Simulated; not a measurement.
Task: Coulomb parameter of the 4f shell of the dysprosium ion Dy3+ in the model configuration [Xe] 4f8 6s1, as a second difference U = [E(n + 0.25) + E(n - 0.25) - 2 E(n)] / (0.25)^2 with all orbitals relaxed. "Bare": the charge of the atom changes with n. "Screened": the 6s shell takes up the change at fixed total charge, which measures U(4f,4f) + U(6s,6s) - 2 U(4f,6s). Calculated with a radial shooting solver on a logarithmic mesh with Libxc functionals: scalar-relativistic Kohn-Sham, PBE, spin-unpolarised, spherical densities, finite nucleus; Fermi nuclear charge, rms radius 5.2218 fm. Estimate both.

Result: U(bare) = 20.576 eV, U(screened by 6s) = 8.820 eV, against the Slater integral F0(4f,4f) = 32.947 eV with frozen orbitals.

Run times: 5 timed runs behind this took 0.2 to 0.24 s of wall time each (median 0.22 s), on one thread (processor not recorded).
